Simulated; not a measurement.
A barrier at the coupled-cluster level

Start structure (CH₆FSSi (charge -1), closed shell), relaxed at PBE0-D4/def2-TZVPD:

F1  (-0.563, -2.063, -1.043)
C2  (-0.683, -0.880, -0.274)
Si3  (0.790, 0.324, -0.453)
S4  (-0.686, 1.722, 1.284)
H5  (-0.801, -1.181, 0.770)
H6  (-1.609, -0.383, -0.573)
H7  (0.607, 1.582, -1.236)
H8  (1.820, 0.357, 0.626)
H9  (1.578, -0.485, -1.502)
H10  (-0.455, 1.008, 2.400)
(Å)

The step: [CH₅FSi ([F][CH2][SiH3]) + HS]⁻ → [CH₆FSSi ([F][SiH3][CH2][SH])]⁻; bonds formed: F1–Si3, C2–S4; bonds broken: F1–C2. Program: an electronic-structure code. Basis: def2-TZVPPD and def2-QZVPPD. Cores are frozen in the correlated methods. Extrapolation: Hartree–Fock as exp(−7.88 √X), correlation as X^−2.97. Energies below are by CCSD(T) at an estimated basis limit (MP2 extrapolated from triple and quadruple zeta, plus CCSD(T) − MP2 in triple zeta).

Problem. What are the electronic barrier and the energy of the step, from the start structure to the end structure? (Judge from chemistry; the value comes from the calculation.)

Solution. The calculation gives: Barrier 0.815 eV; step energy -1.172 eV (downhill); reverse barrier, their difference, 1.986 eV. Barrier and step energy count from the start structure, the reverse barrier from the end structure.

The saddle point: One imaginary mode of 488i cm⁻¹.
```tsv
pair	start (Å)	saddle (Å)	end (Å)
F1–Si3	2.81	2.36	1.74
C2–S4	3.03	2.51	1.80
F1–C2	1.42	1.78	2.54
```

Zero-point energy (harmonic, PBE0-D4): ZPE is 1.688 eV at the start and 1.644 eV at the saddle, so the barrier goes from 0.815 to 0.770 eV.

T1 diagnostic: at most 0.019.

Labels in which every atom is bracketed show which atoms are joined, not bond orders.

For scale, one of the runs: CCSD(T)/def2-TZVPPD, 278 basis functions, launched by `dft run in.yaml --threads 8 --pin off --events-out ev --progress --plain --max-ram 19148MiB`. Hardware: 8 CPU threads of an Intel Xeon 6975P-C, shared host. Wall time 25 s; peak host memory 8 GiB.
